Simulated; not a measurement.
# What each rung costs, and what it gives

Saddle point of CH6ClNSi, singlet (CH₆ClNSi ([CH3][NH][SiH2][Cl]) → CH₄ClNSi ([CH3][N][SiH][Cl]) + H₂; bonds formed: H2–H5; bonds broken: Si1–H2, N3–H5), PBE0-D4/def2-TZVP structure:

Si1  (0.929, -0.670, -0.530)
H2  (-0.016, -1.053, -1.966)
N3  (-0.337, 0.096, 0.057)
C4  (-0.876, 0.859, 1.134)
H5  (-0.536, -0.624, -1.374)
H6  (1.381, -2.052, -0.235)
Cl7  (2.577, 0.203, -1.384)
H8  (-0.834, 0.332, 2.096)
H9  (-0.361, 1.819, 1.260)
H10  (-1.929, 1.089, 0.943)
(Å)

Barriers are electronic and count from the start structure reached by relaxing down the imaginary mode.

Computed with an electronic-structure code (basis: as named in each row); correlated methods freeze the cores. B3LYP uses VWN-RPA correlation. Extrapolation: Hartree–Fock as exp(−7.88 √X), correlation as X^−2.97.

Times are rough, for one single point on 4 threads of a shared host (Intel Xeon 6975P-C).

The estimate by CCSD(T) at an estimated basis limit (MP2 extrapolated from triple and quadruple zeta, plus CCSD(T) − MP2 in triple zeta) is 3.563 eV.

```
      method       basis  time (s)  barrier (eV)  method less estimate
          HF      STO-3G   under 1         7.785                 4.222
      PBE-D4      STO-3G   under 1         5.761                 2.198
       SPW92    def2-SVP   under 1         3.176                -0.387
    B3LYP-D4       6-31G   under 1         4.444                 0.881
      PBE-D4    def2-SVP   under 1         3.272                -0.291
     PBE0-D4    def2-SVP   under 1         3.563                 0.000
       SPW92  def2-TZVPP   under 1         3.083                -0.480
      PBE-D4  def2-TZVPP         1         3.179                -0.384
     BLYP-D4  def2-TZVPP         1         3.266                -0.297
     CCSD(T)    def2-SVP         2         3.784                 0.221
     PBE0-D4  def2-TZVPP         2         3.451                -0.112
    B3LYP-D4  def2-TZVPP         2         3.481                -0.082
    BHLYP-D4  def2-TZVPP         2         3.788                 0.225
CAM-B3LYP-D4  def2-TZVPP         2         3.609                 0.046
     wB97M-V    def2-SVP         2         3.664                 0.101
   r2SCAN-D4  def2-TZVPP         2         3.365                -0.198
  r2SCAN0-D4  def2-TZVPP         3         3.552                -0.011
      B2PLYP  def2-TZVPP         3         3.508                -0.055
  RPA on PBE  def2-TZVPP         3         3.568                 0.005
    PBE-QIDH  def2-TZVPP         3         3.590                 0.027
     wB97X-V  def2-TZVPP         4         3.649                 0.086
      B97M-V  def2-TZVPP         4         3.444                -0.119
     wB97M-V  def2-TZVPP         4         3.570                 0.007
         MP2  def2-QZVPP        10         3.482                -0.081
     CCSD(T)  def2-TZVPP        23         3.598                 0.035
```

All methods are single points on the PBE0-D4 structures.

The T1 diagnostic stays at or below 0.016.

Labels in which every atom is bracketed show which atoms are joined, not bond orders.
